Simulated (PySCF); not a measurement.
## Does the structure fit the spectrum?

A compound C₅H₅Cl₂F gives the data below (simulated from a calculation) and was assigned the structure `C=C1[C@@H](F)[C@H](Cl)[C@@H]1Cl`.

13C{1H} NMR (computed): δ 164.2 (CH), 141.6 (C), 133.1 (CH), 116.5 (CH), 43.3 (CH2).

1H NMR (400 MHz, computed): δ 7.50 (m, 1H), 6.20 (s, 1H), 6.10 (m, 1H), 4.47 (s, 2H).

All values are calculated (PySCF 2.14.0 with density-fitted response routines): σ from GIAO-PBE0/pcSseg-1, structure optimised with GFN2-xTB. One computed conformer, no relativistic terms, isolated molecule, fast rotation and ring inversion assumed for equivalent nuclei.

References, each an isolated molecule treated in the same way: TMS for 1H, 13C.

**Question.** Compare with the shifts computed for the proposed structure, pairing carbons in order of shift.

**Answer.** Mapped SMILES: `[CH2:1]=[C:2]1[C@@H:3]([F:4])[C@H:5]([Cl:6])[C@@H:7]1[Cl:8]`. Hydrogens are named by the atom that carries them.

```json
{"atom": "C2", "computed for proposal": "153.6", "given list": "164.2", "difference": "-10.6"}
{"atom": "C1", "computed for proposal": "128.4", "given list": "141.6", "difference": "-13.2"}
{"atom": "C3", "computed for proposal": "101.1", "given list": "133.1", "difference": "-32.0"}
{"atom": "C5", "computed for proposal": "65.2", "given list": "116.5", "difference": "-51.3"}
{"atom": "C7", "computed for proposal": "62.0", "given list": "43.3", "difference": "+18.7"}
```

The rms difference is 29.3 ppm and the largest -51.3 ppm at C5 (sp3 CH bonded to Cl). The carbon types in order of shift don't match either: C, CH2, CH, CH, CH for the proposal against CH, C, CH, CH, CH2 in the data. The proposal doesn't fit.

**Question.** Which isomer fits?

**Answer.** SMILES F/C=C/C(=C/Cl)CCl.

- Carbon types of the structure: 1 × C, 3 × CH, 1 × CH2, which accounts for all hydrogens.
- δC 164.2, 133.1, 116.5: alkene CH; the olefinic region.
- δC 141.6: fully substituted alkene carbon; as expected for a trigonal carbon in a double bond.
- δC 43.3: allylic sp3 CH2 bonded to Cl; deshielded by the electronegative neighbour.
- δH 4.47: hydrogen on an allylic sp3 CH2 bonded to Cl; its carbon carries Cl, hence the downfield position.

The shifts were computed for this structure.

Carbons that carry Cl, above all several Cl atoms, come out too deshielded, partly because spin–orbit coupling is missing. Splittings by 19F in the carbon and heteronuclear signals aren't shown, as no couplings were computed. Shifts are as computed. Against solution values, carbons near 30 ppm lie about +3 ppm off and those near 130 ppm about +5 ppm; carbons on Cl a further +6 ppm. Of 1211 compounds with measured shifts, 218 miss one by over three times the rms of a fit or turn the order of signals round; such compounds aren't used in these exercises. No couplings were computed; multiplicities are counted from neighbouring protons, with m where these are inequivalent, close in shift, in a saturated or five-membered ring or joined by F or P, and br s for small geminal =CH2 splittings.

Cost: of two timed runs behind this (PBE0/pcSseg-1 NMR shielding; inputs of 13 atoms), the shorter needed 38 s of wall time and the longer 65 s, on one thread (processor not recorded).
